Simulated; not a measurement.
The gradient vanishes at this geometry of CH4BN.

```xyz
7

C      0.0569    -0.0105     0.0119
N      1.2925    -0.2359     0.2632
B     -1.2943     0.2363    -0.2634
H      1.7044    -1.1754     0.2322
H      1.9544     0.5078     0.5127
H     -2.0894     0.2038     0.6397
H     -1.6244     0.4740    -1.3963
```
Charge 0, spin multiplicity 1.

Q: A frequency calculation with PBE-D3(BJ)/def2-TZVP, restricted as run follows. What does it show?

A: Minimum. Modes (cm⁻¹): 206, 264, 704, 751, 771, 800 (the lowest ones). The finite-difference Hessian keeps the D3 coordination weights fixed. Another start of this set ends 53.7 kcal/mol lower at this level (CB=N; C3v).
